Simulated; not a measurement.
The numbers below are computed, except where a source is named.
Problem. The mean radii <r> (bohr) of the occupied orbitals of an atom or ion are listed with their occupations. Code: a radial shooting solver on a logarithmic mesh with Libxc functionals. Model: non-relativistic Kohn-Sham, exchange-only B88, spin-polarised, spherical densities, point nucleus.

| orbital | occ. | <r> |
|---|---|---|
| 1s down | 1 | 0.01575 |
| 1s up | 1 | 0.01575 |
| 2s up | 1 | 0.06580 |
| 2s down | 1 | 0.06580 |
| 2p up | 3 | 0.05545 |
| 2p down | 3 | 0.05545 |
| 3s up | 1 | 0.1633 |
| 3s down | 1 | 0.1633 |
| 3p up | 3 | 0.1547 |
| 3p down | 3 | 0.1547 |
| 3d up | 5 | 0.1338 |
| 3d down | 5 | 0.1337 |
| 4s up | 1 | 0.3458 |
| 4s down | 1 | 0.3458 |
| 4p up | 3 | 0.3445 |
| 4p down | 3 | 0.3444 |
| 4d up | 5 | 0.3390 |
| 4d down | 5 | 0.3389 |
| 4f up | 7 | 0.3226 |
| 4f down | 7 | 0.3224 |
| 5s up | 1 | 0.7059 |
| 5s down | 1 | 0.7038 |
| 5p up | 3 | 0.7331 |
| 5p down | 3 | 0.7307 |
| 5d up | 5 | 0.8062 |
| 5d down | 5 | 0.8038 |
| 6s up | 1 | 1.562 |
| 6s down | 1 | 1.595 |
| 6p up | 3 | 1.745 |
| 6p down | 3 | 1.796 |
| 5f up | 7 | 1.105 |
| 7s up | 1 | 3.983 |
| 7s down | 1 | 4.091 |

Name the element and its charge. Open shells, if any, are filled with parallel spins first.

Solution. Z = 96, curium, charge +1: Cm+ in [Rn] 5f7 7s2. The 1s radius gives Z: for a bare nucleus <r> = 1.5/Z, 0.01562 bohr for Z = 96, and screening makes it slightly larger (0.01575 here). The occupations add up to 95, and the charge is Z minus that.

Timing: the run behind this took 0.5 s of wall time on one thread (processor not recorded).
